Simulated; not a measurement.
Conformers of C$_{2}$H$_{8}$O$_{2}$Si, SMILES `CO[SiH2]OC`, each relaxed with PBE0-D4/def2-TZVP. CBS adds the triple-zeta coupled-cluster correction to the MP2 limit.

Not all of them had a frequency check.

Conformer A:

Cartesian coordinates in Å:
```
C 2.438 0.845 -0.524
O 1.217 0.203 -0.800
Si -0.007 0.108 0.273
O -1.183 -0.716 -0.500
C -2.427 -1.019 0.084
H 2.966 0.369 0.310
H 3.067 0.776 -1.413
H 2.293 1.905 -0.286
H -0.479 1.469 0.659
H 0.422 -0.614 1.506
H -2.983 -0.111 0.344
H -3.013 -1.586 -0.640
H -2.312 -1.629 0.988
```

Conformer B:

```xyz
13

C     1.099   -1.926   -0.407
O     0.953   -0.531   -0.301
Si    0.281    0.253    0.969
O    -0.290    1.693    0.467
C    -1.281    1.830   -0.528
H     2.005   -2.267    0.105
H     1.181   -2.187   -1.463
H     0.239   -2.458    0.017
H    -0.815   -0.613    1.497
H     1.273    0.568    2.021
H    -0.889    1.559   -1.512
H    -1.599    2.873   -0.551
H    -2.156    1.205   -0.314
```

Conformer C:

Cartesian coordinates in Å:
```
C -1.923 0.263 -0.894
O -0.725 -0.450 -1.105
Si 0.761 0.194 -0.869
O 1.082 0.540 0.698
C 1.218 -0.442 1.699
H -1.879 1.267 -1.331
H -2.738 -0.286 -1.368
H -2.142 0.360 0.174
H 1.695 -0.843 -1.371
H 0.877 1.497 -1.566
H 1.684 0.018 2.572
H 1.849 -1.274 1.367
H 0.243 -0.844 1.994
```

Which is lowest in electronic energy at CCSD(T)/CBS (frozen core, def2 sets), and by how much? (Estimate.)

Computed: C; A lies 13.3 kJ/mol higher, B lies 5.2 kJ/mol higher.

Give the energies relative to C (kJ/mol) with ωB97M-V/def2-TZVPP, HF/def2-TZVPP, SCS-MP2/def2-TZVPP, CCSD/def2-TZVPP, SCS-MP2/def2-QZVPP, MP2/CBS(def2), CCSD/CBS(def2). (Estimate.)

Computed: 
```
             level     A    B
ωB97M-V/def2-TZVPP  13.7  5.3
     HF/def2-TZVPP   9.5  3.5
SCS-MP2/def2-TZVPP  13.2  5.4
   CCSD/def2-TZVPP  12.9  5.1
SCS-MP2/def2-QZVPP  12.8  5.2
     MP2/CBS(def2)  13.4  5.4
    CCSD/CBS(def2)  12.5  4.9
```

Wall times of runs on species here (13 atoms): B97M-V/def2-TZVPP single point, 8.5 s on 4 threads; wB97M-V/def2-TZVPP single point (3 runs), 11 to 18 s each on 2 to 4 threads, plus one NVIDIA H100 GPU for 2 of the runs; CCSD(T)/def2-TZVPP single point (3 runs), 16 s to 2.5 min each on 2 to 4 threads, plus one NVIDIA H100 GPU for 2 of the runs; PBE0-D4/def2-TZVP vibrational analysis, 3.4 min on 4 threads. They ran on AMD EPYC 7R13 or Intel Xeon Platinum 8259CL. The hosts and some GPUs were shared, and the program was a development build.
